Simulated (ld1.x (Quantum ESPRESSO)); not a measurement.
## Scattering properties, PAW potential for Zn

```json
{
 "Element": "zinc (Zn)",
 "Generator": "ld1.x (Quantum ESPRESSO) 7.5",
 "Type": "PAW",
 "Functional": "LDA (PZ)",
 "Relativity": "scalar-relativistic",
 "Frozen core": "[Ne]",
 "Valence charge": "20",
 "Reference configuration": "3s2 3p6 3d10 4s2 4p0",
 "Partial waves": "3s (bound): rcut 0.90, rcutus 0.95 bohr; 4s (bound): rcut 0.90, rcutus 0.95 bohr; 3p (bound): rcut 1.10, rcutus 1.35 bohr; 4p (bound, empty): rcut 1.10, rcutus 1.35 bohr; 3d (bound): rcut 1.20, rcutus 1.55 bohr; 3d channel at -0.25 Ry: rcut 1.20, rcutus 1.55 bohr",
 "Local potential": "all-electron potential smoothed inside 1.40 bohr (lloc = -1)",
 "Core correction": "Bessel-smoothed model core inside 0.75 bohr",
 "Augmentation charge": "BESSEL, radius 1.00 bohr"
}
```

The phase is arctan(r·u′/u) with u = r·R(r), unwrapped; energies in Ry, scanned from -11 to 5 Ry. A pole is an energy at which the radial function vanishes at the test radius. The pseudo phase is shifted by a multiple of π to meet the all-electron one at the reference energy, and phase errors are pseudo minus all-electron; the curves can meet again beyond the range given. Levels narrower than the energy grid can be missing from the lists of poles.

```json
{"channel": "s", "radius (bohr)": "1.70", "reference energy (Ry)": "-0.46", "poles, all-electron": "-9.37", "poles, pseudo": "-9.37", "unbroken range about the reference energy with phases within 0.05 rad": "the whole range", "phase error 1 Ry above the reference energy (rad)": "-0.000"}
{"channel": "p", "radius (bohr)": "1.70", "reference energy (Ry)": "-0.09", "poles, all-electron": "-5.96", "poles, pseudo": "-5.96", "unbroken range about the reference energy with phases within 0.05 rad": "the whole range", "phase error 1 Ry above the reference energy (rad)": "-0.001"}
{"channel": "d", "radius (bohr)": "1.70", "reference energy (Ry)": "-0.77", "poles, all-electron": "-0.27", "poles, pseudo": "-0.27", "unbroken range about the reference energy with phases within 0.05 rad": "below 4.1", "phase error 1 Ry above the reference energy (rad)": "-0.000"}
```

Phases in the s channel:

```tsv
E (Ry)	all-electron	pseudo
-11.00	1.358	1.358
-10.52	1.342	1.342
-10.04	1.303	1.303
-9.56	0.441	0.442
-9.08	-1.705	-1.705
-8.60	-1.751	-1.751
-8.12	-1.771	-1.771
-7.64	-1.786	-1.786
-7.16	-1.798	-1.798
-6.68	-1.811	-1.811
-6.20	-1.825	-1.825
-5.72	-1.839	-1.839
-5.24	-1.855	-1.855
-4.76	-1.873	-1.873
-4.28	-1.895	-1.895
-3.80	-1.920	-1.920
-3.32	-1.951	-1.951
-2.84	-1.990	-1.990
-2.36	-2.039	-2.039
-1.88	-2.105	-2.105
-1.40	-2.197	-2.197
-0.92	-2.331	-2.331
-0.44	-2.535	-2.535
0.04	-2.850	-2.850
0.52	-3.277	-3.277
1.00	-3.700	-3.701
1.48	-4.010	-4.010
1.96	-4.211	-4.211
2.44	-4.343	-4.343
2.92	-4.434	-4.434
3.40	-4.501	-4.501
3.88	-4.551	-4.551
4.36	-4.591	-4.591
4.84	-4.623	-4.623
```

The run behind this took 6.4 s of wall time on one thread (processor not recorded).
